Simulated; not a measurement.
Exchange energies: the exact (Fock) value of the Kohn-Sham orbitals and density-functional approximations, as 100 (|E| - |E exact|)/|E exact|, negative where the magnitude is too small. Species: Ra+ [Rn] 7s1; Cd [Kr] 4d10 5s2; Tc+ [Kr] 4d5 5s1; F5+ [He] 2s2; Si3+ [Ne] 3s1. All-electron calculation, non-relativistic Kohn-Sham, exchange-only B88, spin-polarised, spherical densities, point nucleus. Program: a radial shooting solver on a logarithmic mesh with Libxc functionals. Every spin shell is full or empty, so the densities are truly spherical. Functionals are evaluated on that one density, not self-consistently.

functional            Ra+        Cd       Tc+       F5+      Si3+
exact (hartree)  -401.182  -148.732  -124.172  -6.76650  -19.4750
LDA                 -3.69     -4.89     -5.15    -12.65     -8.43
PBE                 -0.38     -0.38     -0.41     -0.92     -0.56
RPBE                -0.27     -0.19     -0.19     +0.59     +0.09
PW86                -0.46     -0.12     -0.09     +0.75     +0.57
OPTX                +1.95     +1.23     +1.08     -0.01     +0.01
WC                  -0.64     -0.83     -0.90     -2.96     -1.70
SOGGA               -1.78     -2.27     -2.39     -5.34     -3.71
r2SCAN              -0.24     -0.06     -0.05     -0.46     +0.07
Tao-Mo              -0.87     -0.76     -0.74     +0.69     -0.04
MVS                 +0.03     +0.09     +0.06     -0.65     -0.19

Timing: 5 timed runs behind this took 0.06 to 0.27 s of wall time each (median 0.18 s), on one thread (processor not recorded).
